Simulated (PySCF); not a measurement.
Geometry:
```csv
atom,x (Å),y (Å),z (Å)
Ti1,-0.026,-0.032,0.017
O2,0.681,-0.637,1.533
Si3,1.247,-1.137,3.012
H4,0.922,-2.580,3.215
H5,0.609,-0.332,4.095
H6,2.728,-0.954,3.070
O7,1.109,-0.316,-1.321
Si8,2.189,-0.562,-2.557
H9,1.860,-1.834,-3.266
H10,3.575,-0.648,-2.008
H11,2.116,0.573,-3.524
O12,-0.336,1.712,0.165
Si13,-0.501,3.359,0.278
H14,-0.573,3.761,1.715
H15,-1.750,3.790,-0.416
H16,0.672,4.028,-0.359
O17,-1.557,-0.873,-0.315
Si18,-2.966,-1.649,-0.723
H19,-3.733,-1.983,0.514
H20,-2.654,-2.908,-1.462
H21,-3.798,-0.763,-1.591
```

- B3LYP/pcSseg-1 (pcSseg-2 on Ti) with gauge-including orbitals
- PBE0-D3(BJ)/def2-SVP structure
- run in PySCF
- no solvent, one conformer, fast rotation and ring inversion assumed for equivalent nuclei, relativity neglected

Shifts are taken against calculated references (same method and geometry level): 1H and 29Si vs TMS; 49Ti vs TiCl4; 17O against H2O.

```json
{"atoms": "Ti1", "nucleus": "49Ti", "count": "1", "δ (ppm)": "?"}
{"atoms": "H4/H5/H6/H9/H10/H11/H14/H15/H16/H19/H20/H21", "nucleus": "1H", "count": "12", "δ (ppm)": "4.94"}
{"atoms": "O2/O7/O12/O17", "nucleus": "17O", "count": "4", "δ (ppm)": "298.9"}
{"atoms": "Si3/Si8/Si13/Si18", "nucleus": "29Si", "count": "4", "δ (ppm)": "?"}
```

Task: Complete the table.

Result: 
- Ti1: -992 ppm, Ti bonded to 4 O
- Si3/Si8/Si13/Si18: -39.6 ppm, silicon bonded to O, 3 H

Unscaled 17O shifts of doubly bonded oxygen tend to come out too high, by tens of ppm or more. Experimental scales use liquid or dissolved standards, which lie at an offset from isolated H2O (liquid H2O: subtract about 36 ppm).

Run time: the B3LYP/pcSseg-1 Ti:pcSseg-2 NMR shielding run behind this (21 atoms in its input) took 70 s (wall time) on 2 threads of Intel Xeon Platinum 8259CL, with a peak memory of 2.7 GiB. The host was shared, so the time is rough.
